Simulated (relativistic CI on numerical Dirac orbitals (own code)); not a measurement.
**One change at a time: Rf43+**

Base calculation: Dirac-Coulomb-Breit CI, orbitals from a KLI potential per configuration, model QED, unscaled Slater integrals.

Configurations in the expansion (outside the closed core [Kr]): 4d¹⁰4f¹⁴5s, 4d¹⁰4f¹⁴5p, 4d¹⁰4f¹⁴5d, 4d¹⁰4f¹³5s², 4d¹⁰4f¹⁴5f, 4d¹⁰4f¹²5s5p², 4d¹⁰4f¹⁴5g, 4d¹⁰4f¹³5s5p, 4d¹⁰4f¹³5p², 4d¹⁰4f¹²5s²5p, 4d¹⁰4f¹²5s5d², 4d¹⁰4f¹³5p5d, 4d¹⁰4f¹⁴6s, 4d¹⁰4f¹³5s5d, 4d⁹4f¹⁴5s², 4d¹⁰4f¹²5s²5d. Levels of other configurations are missing.

The lowest level and the first level of each name with at least 55 % of one term (blank where a level has no safe partner in the second run):

| Level | Base (eV) | Shift (eV) |
| --- | --- | --- |
| 4d¹⁰4f¹⁴5s ²S1/2 | 0.000 | 0.000 |
| 4d¹⁰4f¹⁴5p ²P°1/2 | 95.359 | -1.271 |
| 4d¹⁰4f¹⁴5p ²P°3/2 | 264.158 | +0.451 |
| 4d¹⁰4f¹³5s² ²F°7/2 | 304.045 | -1.655 |
| 4d¹⁰4f¹³5s² ²F°5/2 | 328.438 | -0.976 |
| 4d¹⁰4f¹⁴5d ²D3/2 | 408.720 | +0.830 |
| 4d¹⁰4f¹³5s5p ⁴G5/2 | 413.174 | -2.214 |
| 4d¹⁰4f¹⁴5d ²D5/2 | 439.231 | +1.327 |
| 4d¹⁰4f¹³5s5p ⁴G11/2 | 558.401 | -1.095 |
| 4d¹⁰4f¹³5s5p ²D3/2 | 560.252 | -1.224 |
| 4d¹⁰4f¹³5s5p ⁴F9/2 | 562.059 | -1.153 |
| 4d¹⁰4f¹³5s5p ⁴D1/2 | 581.259 | -0.567 |
| 4d¹⁰4f¹³5s5p ⁴D3/2 | 583.425 | -0.545 |
| 4d¹⁰4f¹³5s5p ²F5/2 | 599.677 | -0.502 |

At this charge energies of transitions that change n are usually good to better than 1 %, and those within a shell (Δn = 0) to a few per cent.

(1) One thing was changed in a second run, which moved the levels as shown. Which?
A. one mean potential for all configurations
B. P86 correlation estimate
C. Breit term removed
D. QED terms removed
E. configuration mixing switched off

## Answers

(1) C. Breit term removed. The Breit term mainly narrows fine-structure intervals, so removing it widens them.

LS names give the leading component of a level, which can be under half, so a name can repeat, a term be missing and a line seem to break the LS rules.

Time and hardware: of two timed runs behind this, the shorter needed 1.8 s of wall time and the longer 2 s, on one thread (processor not recorded).
